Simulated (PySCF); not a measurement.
hydrogen selenide (H2Se), SMILES [SeH2]. Heavy atoms are numbered as in [SeH2:1]. Hydrogens are named by the atom that carries them.

Coordinates come from a ωB97X-D3(BJ)/def2-TZVPD optimisation.

Computed with PySCF with CAM-B3LYP/def2-TZVPD.

Mulliken values depend strongly on the basis, most of all with diffuse functions as here. ESP charges are fitted to the potential on shells at 1.4 to 2.0 van der Waals radii. Atomic charges (e), one atom of each kind:

```tsv
atom	Mulliken	meta-Löwdin	IAO	ESP fit
Se1 (SeH2)	-0.20	-0.13	___	-0.23
H on Se1	0.10	0.07	___	0.11
```

Task: Fill in the missing entries. (An estimate is asked for; the answer gives what the named calculation found.)

Result: 
- Se1 (SeH2), IAO: -0.12
- H on Se1, IAO: 0.06
